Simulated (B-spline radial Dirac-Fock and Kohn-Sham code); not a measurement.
# At: non-radiative channels of the 3d5/2 vacancy

System: atomic astatine, [Xe] 4f14 5d10 6s2 6p5.

The computed values come from a radial atomic solver: independent-particle rates on relativistic LDA orbitals of the hole state (multipoles up to L = 3, Coulomb Auger matrix elements, transition energies from Dirac-Fock). Kinetic energies are configuration averages from the vacuum level; the two-hole energies are estimated from single-hole states.

```tsv
transition	kinetic energy (eV)	width (meV)	share (%)
M5-N1N5	1194.0	102	3.5
M5-N2N5	1332.8	104	3.6
M5-N3N5	1484.0	155	5.4
M5-N4N5	1708.0	219	7.6
M5-N5N5	1736.2	244	8.5
M5-N4N7	2012.3	124	4.3
M5-N5N6	2033.8	193	6.7
M5-N5N7	2042.3	311	10.8
M5-N6N7	2337.8	514	17.9
M5-N7N7	2344.9	352	12.3
```

The listed channels hold 81 % of the non-radiative rate. Summed by principal shells, of 2.87 eV in all: MNN 87.4 %, MNO 11.6 %, MOO 0.5 %, MNP 0.4 %.
